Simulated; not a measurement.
**An elementary step**

Start structure (ZnSiH₅Cl, closed shell), relaxed at PBE0-D4/def2-TZVP:

```json
{"atom": "Zn1", "x (Å)": "-0.4718", "y (Å)": "-0.6348", "z (Å)": "-1.0173"}
{"atom": "Si2", "x (Å)": "1.1522", "y (Å)": "-0.7143", "z (Å)": "0.6777"}
{"atom": "Cl3", "x (Å)": "-1.9305", "y (Å)": "-0.5838", "z (Å)": "-2.5540"}
{"atom": "H4", "x (Å)": "-1.4323", "y (Å)": "2.1475", "z (Å)": "0.1523"}
{"atom": "H5", "x (Å)": "-1.8586", "y (Å)": "1.9682", "z (Å)": "-0.4356"}
{"atom": "H6", "x (Å)": "0.5122", "y (Å)": "-0.9328", "z (Å)": "2.0034"}
{"atom": "H7", "x (Å)": "1.9067", "y (Å)": "0.5672", "z (Å)": "0.7330"}
{"atom": "H8", "x (Å)": "2.1222", "y (Å)": "-1.8173", "z (Å)": "0.4405"}
```

The step: ZnSiH₃Cl ([SiH3][Zn][Cl]) + H₂ → SiH₄ + HCl + Zn; bonds formed: Si2–H4, Cl3–H5; bonds broken: Zn1–Si2, Zn1–Cl3, H4–H5. Basis: def2-TZVPP and def2-QZVPP; cores frozen in the correlated methods. The 3s and 3p shells of Cu and Zn are frozen; filled d shells are correlated. Extrapolation: Hartree–Fock as exp(−7.88 √X), correlation as X^−2.97. Energies below are by CCSD(T) at an estimated basis limit (MP2 extrapolated from triple and quadruple zeta, plus CCSD(T) − MP2 in triple zeta).

Question: What are the electronic barrier and the energy of the step, from the start structure to the end structure? (Judge from chemistry; the value comes from the calculation.)

Answer: Computed: Barrier 70.08 kcal/mol; step energy 28.21 kcal/mol (uphill); reverse barrier, their difference, 41.88 kcal/mol. Barrier and step energy count from the start structure, the reverse barrier from the end structure.

The saddle point: One imaginary mode of 835i cm⁻¹.
```json
{"pair": "Si2–H4", "start (Å)": "3.89", "saddle (Å)": "1.71", "end (Å)": "1.49"}
{"pair": "Cl3–H5", "start (Å)": "3.32", "saddle (Å)": "1.55", "end (Å)": "1.28"}
{"pair": "Zn1–Si2", "start (Å)": "2.35", "saddle (Å)": "2.61", "end (Å)": "3.84"}
{"pair": "Zn1–Cl3", "start (Å)": "2.12", "saddle (Å)": "2.55", "end (Å)": "3.98"}
{"pair": "H4–H5", "start (Å)": "0.75", "saddle (Å)": "0.99", "end (Å)": "2.01"}
```

Zero-point energy (harmonic, PBE0-D4): ZPE is 23.25 kcal/mol at the start and 23.67 kcal/mol at the saddle, so the barrier goes from 70.08 to 70.51 kcal/mol.

The T1 diagnostic stays at or below 0.016. The restricted Hartree–Fock reference is unstable towards an unrestricted one at one or more of these structures.

Labels in which every atom is bracketed show which atoms are joined, not bond orders.

For scale, one of the runs: CCSD(T)/def2-TZVPP, 218 basis functions, launched by `dft run in.yaml --threads 4 --pin off --events-out ev --progress --plain --max-ram 9574MiB`. Hardware: 4 CPU threads of an Intel Xeon, shared host. Wall time 100 s; peak host memory 3 GiB.
